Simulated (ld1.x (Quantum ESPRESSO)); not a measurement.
## protactinium (Pa): PAW pseudisation with PBE, fully relativistic reference atom.

ld1.x (Quantum ESPRESSO) 7.5 was run on this input:

```
&input
   title='Pa', zed=91., rel=2, dft='PBE', iswitch=3,
   config='[Rn] 5f2 6d1 7s2 7p0', rel_dist='average',
   nld=7, rlderiv=5.10, eminld=-5.0, emaxld=5.0, deld=0.02
 /
 &inputp
   pseudotype=3, lpaw=.true., tm=.true., lloc=-1, rcloc=2.60,
   nlcc=.true., new_core_ps=.true.,
   which_augfun='BG', rmatch_augfun=1.15,
   file_pseudopw='Pa.UPF', file_wfcaegen='ae.wfc', file_wfcncgen='nc.wfc', file_beta='beta', file_chi='chi', file_wfcusgen='us.wfc'
 /
8
6S  1  0   2.00   0.00  1.90  2.20  0.0
7S  2  0   2.00   0.00  1.90  2.20  0.0
6P  2  1   6.00   0.00  2.50  3.10  0.0
7P  3  1   0.00   0.00  2.50  3.10  0.0
6D  3  2   1.00   0.00  3.70  4.70  0.0
6D  3  2   0.00   2.65  3.70  4.70  0.0
5F  4  3   2.00   0.00  1.45  1.95  0.0
5F  4  3   0.00   0.65  1.45  1.95  0.0
 &test
   configts(1)='5f2 6s2 6p6 6d1 7s2 7p0'
 /
```

Command:

```bash
ld1.x < Pa.in > Pa.out
```

Resulting log (shortened: banner, matrices, multipoles, cross overlaps and the repeated all-electron block are left out):

```
[... start of the log left out ...]
     [... 1 repeated lines left out ...]
     WARNING: using Bloechl style augmentation functions is not a good idea, as analytical overlap are not implemented in pwscf: use BESSEL or GAUSS instead.
     [... 1 repeated lines left out ...]
     WARNING: using Bloechl style augmentation functions is not a good idea, as analytical overlap are not implemented in pwscf: use BESSEL or GAUSS instead.
     [... 1 repeated lines left out ...]
     WARNING: using Bloechl style augmentation functions is not a good idea, as analytical overlap are not implemented in pwscf: use BESSEL or GAUSS instead.
     [... 1 repeated lines left out ...]
     WARNING: using Bloechl style augmentation functions is not a good idea, as analytical overlap are not implemented in pwscf: use BESSEL or GAUSS instead.
     [... 1 repeated lines left out ...]
     WARNING: using Bloechl style augmentation functions is not a good idea, as analytical overlap are not implemented in pwscf: use BESSEL or GAUSS instead.
     [... 1 repeated lines left out ...]
     WARNING: using Bloechl style augmentation functions is not a good idea, as analytical overlap are not implemented in pwscf: use BESSEL or GAUSS instead.
     [... 1 repeated lines left out ...]
     WARNING: using Bloechl style augmentation functions is not a good idea, as analytical overlap are not implemented in pwscf: use BESSEL or GAUSS instead.
     [... 1 repeated lines left out ...]
     WARNING: using Bloechl style augmentation functions is not a good idea, as analytical overlap are not implemented in pwscf: use BESSEL or GAUSS instead.
     [... 1 repeated lines left out ...]
     WARNING: using Bloechl style augmentation functions is not a good idea, as analytical overlap are not implemented in pwscf: use BESSEL or GAUSS instead.
     [... 1 repeated lines left out ...]
     WARNING: using Bloechl style augmentation functions is not a good idea, as analytical overlap are not implemented in pwscf: use BESSEL or GAUSS instead.
     [... 1 repeated lines left out ...]
     WARNING: using Bloechl style augmentation functions is not a good idea, as analytical overlap are not implemented in pwscf: use BESSEL or GAUSS instead.
     [... 1 repeated lines left out ...]
     WARNING: using Bloechl style augmentation functions is not a good idea, as analytical overlap are not implemented in pwscf: use BESSEL or GAUSS instead.
     [... 1 repeated lines left out ...]
     WARNING: using Bloechl style augmentation functions is not a good idea, as analytical overlap are not implemented in pwscf: use BESSEL or GAUSS instead.
     [... 1 repeated lines left out ...]
     WARNING: using Bloechl style augmentation functions is not a good idea, as analytical overlap are not implemented in pwscf: use BESSEL or GAUSS instead.
     Gaussians generated with zeta:    25.000000

 %%%%%%%%%%%%%%%%%%%%%%%%%%%%%%%%%%%%%%%%%%%%%%%%%%%%%%%%%%%%%%%%%%%%%%%%%%%%%%
     Error in routine new_paw_hamiltonian (1):
     negative rho
 %%%%%%%%%%%%%%%%%%%%%%%%%%%%%%%%%%%%%%%%%%%%%%%%%%%%%%%%%%%%%%%%%%%%%%%%%%%%%%

     stopping ...
```

The run stopped because the spherical valence density built from the smooth waves and the augmentation charge turned negative at some radius.

The run took about 0.37 s on one core of a shared server CPU.
